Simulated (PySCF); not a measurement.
Al(H)2(F)(SH2) (AlFH4S), SMILES S.[F][AlH2] (of its parts, which are bonded in the computed structure), neutral, multiplicity 1.

Coordinates come from a B3LYP-D3(BJ)/def2-TZVP optimisation.

Vertical ionisation energy (IE) and electron affinity (EA) in eV. Rows of orbital energies are one-electron estimates. Where ΔSCF, EOM or ADC give a negative EA the extra electron is unbound and the value depends on the basis.

```json
[
 {"level": "−ε(HOMO), −ε(LUMO), HF/def2-TZVPD (PySCF)", "IE": "(withheld)", "EA": "(withheld)"},
 {"level": "ADC(2)/aug-cc-pVDZ (PySCF)", "IE": "10.60", "EA": "-0.29"}
]
```

### Question
What belongs in the gaps? (The exact figures need the calculation; the answer reports its results.)

### Answer

- −ε(HOMO), −ε(LUMO), HF/def2-TZVPD (PySCF), IE: 11.30
- −ε(HOMO), −ε(LUMO), HF/def2-TZVPD (PySCF), EA: -0.96

### Question
Beyond the first one, list the lowest photoelectron lines from ADC(2)/aug-cc-pVDZ run with PySCF with their pole strengths (two spins summed). (An estimate is asked for; the answer gives what the named calculation found.)

### Answer
11.15 eV (1.82), 12.48 eV (1.78), 12.64 eV (1.75), 12.89 eV (1.76), 14.23 eV (1.80).
